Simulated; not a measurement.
Here is a job for the program.
Input:
```yaml
crystal:
  periodic: [false, false, false]
  atoms:
    - {symbol: Si, position_ang: [0.01921758, 1.02177692, 0.66747900]}
    - {symbol: H, position_ang: [-0.43006669, 2.36503207, 0.26011259]}
    - {symbol: Si, position_ang: [0.00702078, -0.89416620, -0.51957417]}
    - {symbol: H, position_ang: [0.81894889, -0.88144975, -1.74910277]}
    - {symbol: H, position_ang: [-1.32097621, -1.35750819, -0.95874128]}
    - {symbol: H, position_ang: [0.56475699, -1.91262422, 0.37706385]}
basis:
  gaussian:
    orbitals: def2-SVP
hamiltonian:
  xc: pbe
total_charge: -1
magnetization: {spin_polarized: true, initial_magnetization: 1}
```

**Question.** What is the computed total energy (PBE/def2-SVP run with an electronic-structure code)?

**Answer.** -580.8316 Eh

**Question.** What number of basis functions does PBE/def2-SVP give?

**Answer.** 56

**Question.** Give the <S^2> at the level PBE/def2-SVP.

**Answer.** 0.754

A gas-phase anion may not be bound at this level; its values then depend on the basis.
